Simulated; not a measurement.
Species: No LVII. Configuration: [Kr] 4d10 (the NIST ground configuration).

Calculated with a radial shooting solver on a logarithmic mesh with Libxc functionals: scalar-relativistic Kohn-Sham, PBE, spin-unpolarised, spherical densities, point nucleus.

Energy parts (eV):
| part | energy |
|---|---|
| total | -933130.92 |
| kinetic | 1176137.02 |
| electron-nucleus | -2283690.02 |
| Hartree | 186602.72 |
| exchange-correlation | -12180.64 |

Orbitals (lengths in bohr, moments of r in powers of bohr; r(90%) holds 90 % of the orbital's charge):
| orbital | occ. | eigenvalue (eV) | <r^4> | <1/r> | r(90%) | <r> |
|---|---|---|---|---|---|---|
| 1s | 2 | -153420.4 | 1.093e-07 | 151.4 | 0.0217 | 0.01157 |
| 2s | 2 | -32259.16 | 0.00001417 | 35.68 | 0.0763 | 0.04856 |
| 2p | 6 | -26197.18 | 0.00001472 | 27.63 | 0.0770 | 0.04692 |
| 3s | 2 | -10534.67 | 0.0004835 | 13.06 | 0.184 | 0.1250 |
| 3p | 6 | -8881.677 | 0.0006262 | 10.86 | 0.197 | 0.1315 |
| 3d | 10 | -7712.051 | 0.0004831 | 9.920 | 0.185 | 0.1202 |
| 4s | 2 | -4678.083 | 0.007519 | 6.095 | 0.362 | 0.2552 |
| 4p | 6 | -4092.409 | 0.01018 | 5.273 | 0.391 | 0.2738 |
| 4d | 10 | -3630.973 | 0.01079 | 4.853 | 0.399 | 0.2740 |
| 5s | 0 | -2608.783 | 0.06611 | 3.394 | 0.619 | 0.4460 |
| 5p | 0 | -2353.120 | 0.08766 | 3.031 | 0.664 | 0.4772 |

The highest occupied level is 4d at -3631.0 eV. The density falls to 0.001 e/bohr^3 at r = 0.79 bohr. Summed over all electrons, <r^2> = 1.862 bohr^2, which gives a Langevin (diamagnetic) susceptibility term of -1.47 x 10^-6 cm^3/mol.

Timing: the run behind this took 0.11 s of wall time on one thread (processor not recorded).
